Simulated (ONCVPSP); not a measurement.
**Building the ONCV potential for niobium (Nb) (BLYP, scalar-relativistic).**

ONCVPSP 4.0.1 input, shortened (lines: element, Z, core and valence counts, functional; n l f; lmax; l rc ep ncon nbas qcut; lloc lpopt rc5 dvloc0; l nproj debl; icmod fcfact rcfact), BLYP, scalar-relativistic:

```
  Nb 41.00    6    4  -106131      upf
    1    0    2.00
    2    0    2.00
    2    1    6.00
    3    0    2.00
    3    1    6.00
    3    2   10.00
    4    0    2.00
    4    1    6.00
    4    2    4.00
    5    0    1.00
    2
    0    1.90    0.00    4    8    5.10
    1    1.45    0.00    4    7    6.80
    2    2.50    0.00    4    9    5.30
    4    5    1.25    0.00
    0    2    1.30
    1    3    3.60
    2    2    1.70
    3    2.50    1.75
```

All-electron outer shells of the reference configuration (BLYP, scalar-relativistic, ld1.x):

```tsv
shell	level (eV)	outermost node (bohr)	outermost maximum (bohr)
3d	-196.21	–	0.33
4s	-58.28	0.53	1.02
4p	-34.37	0.54	1.12
5s	-3.93	1.40	3.08
4d	-2.92	0.55	1.51
```

Does the generator finish with these settings?

Yes, a potential is produced and its reference levels are reproduced.

Estimate the cutoffs (Ha) at which the residual kinetic energy of the hardest occupied pseudo-wave falls to 1 and 0.1 mHa per electron.

21 Ha and 59 Ha.

What does a ghost test show?

No bound ghost flagged; GHOST(+) flagged for s at 114.1 eV.

Which valence shell sets the plane-wave cutoff?

4p: 21 Ha for 1 mHa per electron, against 11 Ha for 4d.

Its largest configuration-test error is -2.0 meV (4s2 4p6 4d4 5s0). 2 of 4 tests not solved or not reliable.

Time and hardware: the ONCVPSP run behind this took 8.6 s on one thread (processor not recorded).
